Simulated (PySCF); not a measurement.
Al(H)2(Me)(SH2) (CH7AlS), SMILES S.[AlH2][CH3] (of its parts, which are bonded in the computed structure), neutral, multiplicity 1. The structure is a stationary point at B3LYP-D3(BJ)/def2-SVP.

Method: B3LYP-D3(BJ)/def2-SVP run with PySCF 2.14.0.

Harmonic wavenumbers (cm⁻¹): 92, 117, 125, 198, 290, 405, 409, 564, 572, 624, 723, 746, 786, 1186, 1217, 1432, 1436, 1880, 1887, 2666, 2685, 3003, 3082, 3090. Rotational constants (GHz): 10.61, 2.998, 2.508; symmetry number 1.

Question: Work out the zero-point energy and the ideal-gas rigid-rotor harmonic-oscillator thermochemistry at 298.15 K and 1 atm.

Answer: ZPE = ½ Σ hcν = ½ × 29215 cm⁻¹ = 174.75 kJ/mol. H − E(el) = 196.68 kJ/mol. Entropy in J/(mol K): translation 163.10, rotation 107.96, vibration 73.57, total 344.63. G − E(el) = 93.92 kJ/mol. Cp = 109.76 J/(mol K). Modes under 150 cm⁻¹ make the vibrational entropy uncertain.
